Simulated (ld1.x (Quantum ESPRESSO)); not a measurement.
Cutoff test, niobium, RRKJ

```
Element                 : Nb
Generator               : ld1.x (Quantum ESPRESSO) 7.5
Type                    : norm-conserving RRKJ (Kleinman–Bylander form)
Functional              : PBE
Relativity              : scalar-relativistic
Frozen core             : [Kr]
Valence charge          : 5
Reference configuration : 4d4 5s1 5p0
Partial waves           : 5p (bound, empty): rc 4.20 bohr; 4d (bound): rc 1.60 bohr; 5s (bound): rc 3.00 bohr
Local potential         : the s channel
Core correction         : a·sin(br)/r model core, default radius (core density twice the valence density)
```

The pseudo-atom Hamiltonian at the reference potential is diagonalised in spherical Bessel functions j_l(qr) that vanish at 20 bohr, with q² up to the cutoff. All-electron valence levels (Ry): 5p -0.0816, 4d -0.2235, 5s -0.2927.

**Question.** How do the lowest levels (Ry) of each channel move with the cutoff, and are there ghosts?

**Answer.**

| cutoff (Ry) | p #1 | p #2 | d #1 | d #2 | s #1 | s #2 | f #1 | Σ f·Δε (mRy) |
| --- | --- | --- | --- | --- | --- | --- | --- | --- |
| 8 | -0.0816 | 0.0483 | 0.0294 | 0.0965 | -0.2910 | 0.0042 | 0.1018 | 1013.1 |
| 10 | -0.0816 | 0.0483 | 0.0177 | 0.0826 | -0.2919 | 0.0041 | 0.1018 | 965.6 |
| 15 | -0.0816 | 0.0483 | -0.0716 | 0.0580 | -0.2926 | 0.0040 | 0.1018 | 607.7 |
| 21 | -0.0816 | 0.0483 | -0.1855 | 0.0524 | -0.2926 | 0.0040 | 0.1018 | 152.0 |
| 25 | -0.0816 | 0.0483 | -0.2056 | 0.0519 | -0.2926 | 0.0040 | 0.1018 | 71.6 |
| 30 | -0.0816 | 0.0483 | -0.2188 | 0.0516 | -0.2927 | 0.0040 | 0.1018 | 18.6 |
| 40 | -0.0816 | 0.0483 | -0.2228 | 0.0515 | -0.2927 | 0.0040 | 0.1018 | 2.8 |
| 50 | -0.0816 | 0.0483 | -0.2229 | 0.0515 | -0.2927 | 0.0040 | 0.1018 | 2.2 |
| 55 | -0.0816 | 0.0483 | -0.2231 | 0.0515 | -0.2927 | 0.0040 | 0.1018 | 1.6 |
| 60 | -0.0816 | 0.0483 | -0.2233 | 0.0515 | -0.2927 | 0.0040 | 0.1018 | 1.0 |
| 80 | -0.0816 | 0.0483 | -0.2235 | 0.0515 | -0.2927 | 0.0040 | 0.1018 | 0.2 |
| 400 | -0.0816 | 0.0483 | -0.2235 | 0.0515 | -0.2927 | 0.0040 | 0.1018 | 0.0 |

Result: no extra level below or beside the all-electron valence levels (p, d, s, f tested); 10 mRy is reached at 35 Ry and 1 mRy at 60 Ry.

Its largest configuration-test error is -643 meV.

Time and hardware: the run behind this took 1.7 s (wall time) on one thread (processor not recorded).
